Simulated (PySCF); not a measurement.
The aim was a calculation of CH₃Cd, doublet, geometry from GFN2-xTB (such geometries of metal compounds can be far from the true shape) (the spin is typed, not shown lowest) (core potentials on Cd) with CASSCF(9,8)/def2-SVP in PySCF.

PySCF was given this input:
```python
from pyscf import gto, scf, mcscf
import numpy

mol = gto.M(
    atom='''
Cd   -0.284132   -0.176509   -0.227980
C     1.435787    0.891941    1.152037
H     1.996328    0.110998    1.662018
H     0.940166    1.541493    1.870785
H     2.087122    1.468283    0.498011
''',
    basis='def2-svp',
    ecp={'Cd': 'def2-svp'},
    charge=0,
    spin=1,
    verbose=4,
)

mf = scf.ROHF(mol)
mf.kernel()
mc = mcscf.CASSCF(mf, 8, 9)
mc.fix_spin_(ss=0.75)
mc.max_cycle_macro = 1
mc.kernel()
occ = numpy.linalg.eigvalsh(mc.fcisolver.make_rdm1(mc.ci, mc.ncas, mc.nelecas))[::-1]
ss = mc.fcisolver.spin_square(mc.ci, mc.ncas, mc.nelecas)[0]
print('natural occupations', occ.round(4), ' <S^2>', round(ss, 4))
```

What the program printed (banner, timings and long lists left out):

```
CAS (5e+4e, 8o), ncore = 10, nvir = 42
max_cycle_macro = 1
max_cycle_micro = 4
conv_tol = 1e-07
conv_tol_grad = None
orbital rotation max_stepsize = 0.02
orbital rotation threshold for CI restart = 0.01
augmented hessian ah_max_cycle = 30
augmented hessian ah_conv_tol = 1e-12
augmented hessian ah_linear dependence = 1e-14
augmented hessian ah_level shift = 1e-08
augmented hessian ah_start_tol = 2.5
augmented hessian ah_start_cycle = 3
augmented hessian ah_grad_trust_region = 3
kf_trust_region = 3
kf_interval = 4
ci_response_space = 4
ci_grad_trust_region = 3
with_dep4 0
natorb = False
canonicalization = True
sorting_mo_energy = False
ao2mo_level = 2
internal_rotation = False
******** <class 'pyscf.fci.addons.SpinPenaltyFCISolver'> ********
max. cycles = 50
conv_tol = 1e-08
davidson only = True
linear dependence = 1e-12
level shift = 0.001
max iter space = 12
nroots = 1
pspace_size = 400
spin = None
CASCI E = -206.375905998795  S^2 = 0.7500000
Set conv_tol_grad to 0.000316228
macro iter   1 ( 21 JK    4 micro), CASSCF E = -206.394872957639  dE = -1.89669588e-02  S^2 = 0.7500000
               |grad[o]|=0.0407  |grad[c]|=0.0223  |ddm|=0.0875  |maxRot[o]|=0.306
1-step CASSCF not converged,   1 macro ( 21 JK   4 micro) steps
CASSCF canonicalization
Density matrix diagonal elements [1.99892216 1.99879854 1.99879854 1.89832287 1.00776446 0.01910714
 0.01910713 0.05917917]
CASSCF energy = -206.394872957639
CASCI E = -206.394872957639  E(CI) = -15.8393076821116  S^2 = 0.7500000
natural occupations [1.999  1.9988 1.9988 1.9239 0.9918 0.0495 0.0191 0.0191]  <S^2> 0.75
```

Q: Diagnose this run.

A: max_cycle_macro is too small. The run doesn't converge: `1-step CASSCF not converged,   1 macro ( 21 JK   4 micro) steps`. Mend: leave the default.
```diff
 mc.fix_spin_(ss=0.75)
-mc.max_cycle_macro = 1
 mc.kernel()
```
The mended run converges to -206.40385 Eh.
